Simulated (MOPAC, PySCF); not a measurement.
Constitutional and geometric isomers with formula C2H10Si2. Gas-phase values, no solvent. One relaxed conformer stands for each flexible species; it need not be the lowest. Strings in code marks are SMILES.

Quantity: vertical ionisation energy (energy after one electron is removed minus that of the parent at the parent's geometry), in eV.

Level 1: B3LYP/6-31G* // TPSSh-D3(BJ)/def2-TZVP (PySCF)
Level 2: PBE/6-31G* // TPSSh-D3(BJ)/def2-TZVP (PySCF)
Level 3: minus the HOMO energy of PM7 // TPSSh-D3(BJ)/def2-TZVP (MOPAC)
Level 4: minus the HOMO energy of TPSSh-D3(BJ)/def2-TZVP (PySCF)

| species | level 1 | level 2 | level 3 | level 4 |
|---|---|---|---|---|
| `C[SiH2][SiH2]C` (C–Si–Si–C torsion 180°) | 9.58 | 9.35 | 10.34 | 7.18 |
| `[SiH3]CC[SiH3]` (Si–C–C–Si torsion 180°) | … | 9.54 | 10.34 | … |
| `C[SiH](C)[SiH3]` | 9.63 | 9.40 | 10.32 | 7.22 |
| `CC[SiH2][SiH3]` (C–C–Si–Si torsion 60°) | 9.81 | 9.56 | 10.44 | 7.41 |
| `CC([SiH3])[SiH3]` | 10.10 | … | … | … |

Problem. Fill in the missing entries.

Solution. 
- `[SiH3]CC[SiH3]` (Si–C–C–Si torsion 180°), level 1: 9.81
- `[SiH3]CC[SiH3]` (Si–C–C–Si torsion 180°), level 4: 7.38
- `CC([SiH3])[SiH3]`, level 2: 9.84
- `CC([SiH3])[SiH3]`, level 3: 10.56
- `CC([SiH3])[SiH3]`, level 4: 7.66
